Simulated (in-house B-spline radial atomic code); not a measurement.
Whole-atom quantities along the 82-electron series, configuration 1s2 2s2 2p6 3s2 3p6 3d10 4s2 4p6 4d10 4f14 5s2 5p6 5d10 5f5/2(2) 6s2. Breit and QED terms are first order and not part of the total energy; the density at the nucleus is averaged over the nuclear charge. Computed with an all-electron radial atomic-structure program (B-spline basis): Dirac-Hartree-Fock, jj configuration that fills j = l - 1/2 first, finite nuclei.

For ions that NIST doesn't list, the configuration is carried over from the isoelectronic series.

| ion | Z | E/Z² (Eh) | Σ<r²> (bohr²) | n(0)/Z³ (bohr⁻³) | Lamb diamagnetic shielding (ppm) | repulsion over attraction | Breit energy (eV) | vacuum polarisation (eV) |
| --- | --- | --- | --- | --- | --- | --- | --- | --- |
| Lr21+ | 103 | -3.5403 | 14.519 | 12.269 | 17009.1 | 0.11818 | 1512.94 | -437.51 |
| Rf22+ | 104 | -3.5619 | 13.927 | 12.977 | 17331.1 | 0.11677 | 1569.65 | -466.71 |
| Db23+ | 105 | -3.5837 | 13.373 | 13.734 | 17660.7 | 0.11535 | 1628.23 | -498 |
| Sg24+ | 106 | -3.6058 | 12.853 | 14.546 | 17998.4 | 0.11393 | 1688.74 | -531.53 |
| Bh25+ | 107 | -3.628 | 12.364 | 15.416 | 18344.6 | 0.11251 | 1751.26 | -567.49 |
| Hs26+ | 108 | ? | ? | ? | ? | ? | ? | ? |
| Mt27+ | 109 | -3.6733 | 11.467 | 17.271 | 19063.4 | 0.10965 | 1882.6 | -647.06 |
| Ds28+ | 110 | -3.6963 | 11.055 | 18.271 | 19437.1 | 0.10822 | 1951.59 | -691.12 |
| Rg29+ | 111 | -3.7197 | 10.666 | 19.434 | 19822.9 | 0.10678 | 2023.07 | -738.99 |
| Cn30+ | 112 | ? | ? | ? | ? | ? | ? | ? |
| Fl32+ | 114 | -3.7918 | 9.6125 | 23.304 | 21048.7 | 0.10242 | 2252.69 | -904.48 |
| Mc33+ | 115 | -3.8166 | 9.2956 | 24.86 | 21484.7 | 0.10095 | 2334.87 | -968.81 |
| Lv34+ | 116 | -3.8418 | 8.9937 | 26.456 | 21933.8 | 0.099484 | 2419.94 | -1037.6 |
| Ts35+ | 117 | ? | ? | ? | ? | ? | ? | ? |
| Og36+ | 118 | -3.8937 | 8.4313 | 30.155 | 22881.8 | 0.096516 | 2599.92 | -1192.89 |

(1) Fill in the row of Hs26+.

(2) Fill in the row of Cn30+.

(3) Fill in the row of Ts35+.

(4) With what power of Z does the column «Σ<r²> (bohr²)» change over this range?

Answers

(1) E/Z² (Eh): -3.6506; Σ<r²> (bohr²): 11.902; n(0)/Z³ (bohr⁻³): 16.381; Lamb diamagnetic shielding (ppm): 18700.3; repulsion over attraction: 0.11108; Breit energy (eV): 1815.92; vacuum polarisation (eV): -606.26.

(2) E/Z² (Eh): -3.7434; Σ<r²> (bohr²): 10.296; n(0)/Z³ (bohr⁻³): 20.627; Lamb diamagnetic shielding (ppm): 20219.1; repulsion over attraction: 0.10533; Breit energy (eV): 2096.96; vacuum polarisation (eV): -790.13.

(3) E/Z² (Eh): -3.8676; Σ<r²> (bohr²): 8.7059; n(0)/Z³ (bohr⁻³): 28.234; Lamb diamagnetic shielding (ppm): 22399.5; repulsion over attraction: 0.098004; Breit energy (eV): 2508.26; vacuum polarisation (eV): -1112.25.

(4) A fit of the logarithm of its size against log Z from Z = 103 to 118 has slope -3.99. Unscreened non-relativistic hydrogenic orbitals would give -2.

Cost: 15 timed runs behind this took 0.84 to 1.5 s of wall time each (median 1.3 s), on one thread (processor not recorded).
